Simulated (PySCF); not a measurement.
**NMR data sheet: C4H6F3NSi2**

```yaml
Formula: C4H6F3NSi2
SMILES: N#C/C([SiH3])=C(\[SiH2]F)C(F)F
InChI: InChI=1S/C4H6F3NSi2/c5-4(6)3(10-7)2(9)1-8/h4H,10H2,9H3/b3-2+
Point_group_of_the_computed_structure: C1
Degrees_of_unsaturation: 3
Carbon_signals: 4
Proton_signals: 3
```

Structure with atom numbers: `[N:1]#[C:2]/[C:3]([SiH3:4])=[C:5](\[SiH2:6][F:7])[CH:8]([F:9])[F:10]` (H(Xn): hydrogen on atom n).

PySCF calculation with GFN2-xTB structure and PBE0/pcSseg-1 with gauge-including orbitals; one conformer, equivalent nuclei averaged, non-relativistic Hamiltonian, no solvent.

Shifts are taken against calculated references (same method and geometry level): TMS for 1H (31.72 ppm) and 13C (186.93 ppm) and 29Si (349.16 ppm); 19F (170.95 ppm) vs CFCl3; 15N (267.73 ppm) vs NH3.

| carbon | δC, type | δH (multiplicity) | HMBC from (2–3 bonds) | span of the C tensor (ppm) |
| --- | --- | --- | --- | --- |
| C2 | 123.3, C | – | H(Si4) | 355 |
| C3 | 140.7, C | – | H(C8), H(Si6), H(Si4) | 267 |
| C5 | 175.3, C | – | H(C8), H(Si6), H(Si4) | 270 |
| C8 | 117.7, CH | 7.04 (m) | H(Si6) | 33 |

Other nuclei:
| atoms | nucleus | environment | δ (ppm) | σ (ppm) |
| --- | --- | --- | --- | --- |
| H(Si6) | 1H | hydrogen on a silicon bonded to C, F | 5.59 | 26.13 |
| H(Si4) | 1H | hydrogen on a silicon bonded to C | 4.51 | 27.21 |
| F9/F10 | 19F | fluorine of a CF2 group | -130.0 | 301.0 |
| F7 | 19F | fluorine bonded to Si | -232.9 | 403.8 |
| Si6 | 29Si | silicon bonded to C, F, 2 H | -9.5 | 358.7 |
| Si4 | 29Si | silicon bonded to C, 3 H | -66.4 | 415.6 |
| N1 | 15N | nitrile nitrogen | 346.5 | -78.8 |

1. Carbon types of the structure: 3 × C, 1 × CH, leaving 5 H on heteroatoms.
2. δC 175.3, 140.7: fully substituted alkene carbon.
3. δC 123.3: nitrile carbon; C≡N carbons fall here, among the sp2 signals but without a proton.
4. δC 117.7: allylic sp3 CH bonded to 2 F; 2 electronegative neighbours deshield it.
5. δH 7.04: hydrogen on an allylic sp3 CH bonded to 2 F; its carbon carries F, which withdraws density.
6. δH 5.59: hydrogen on a silicon bonded to C, F.

Splittings by 19F in the carbon and heteronuclear signals aren't shown, as no couplings were computed. Shifts are as computed. Against solution values, carbons near 30 ppm lie about +3 ppm off and those near 130 ppm about +5 ppm. Of 1309 compounds with measured shifts, 239 miss one by over three times the rms of a fit or turn the order of signals round; such compounds aren't used in these exercises. Unscaled 19F shifts against computed CFCl3 carry errors that often reach 10 to 50 ppm. Experimental scales use liquid or dissolved standards, which lie at an offset from isolated NH3 (liquid NH3: subtract about 20 ppm). Unscaled 15N shifts of sp2 nitrogen come out 20 to 40 ppm too high even then. Multiplicities follow the n + 1 count of equivalent neighbours, as no J values were calculated; m marks all less simple cases, F and P coupling included.

Cost: the PBE0/pcSseg-1 NMR shielding run behind this (16 atoms in its input) took 87 s on one thread of Arm Neoverse N1, with a peak memory of 0.95 GiB. The host was shared with other jobs, which can slow a run.
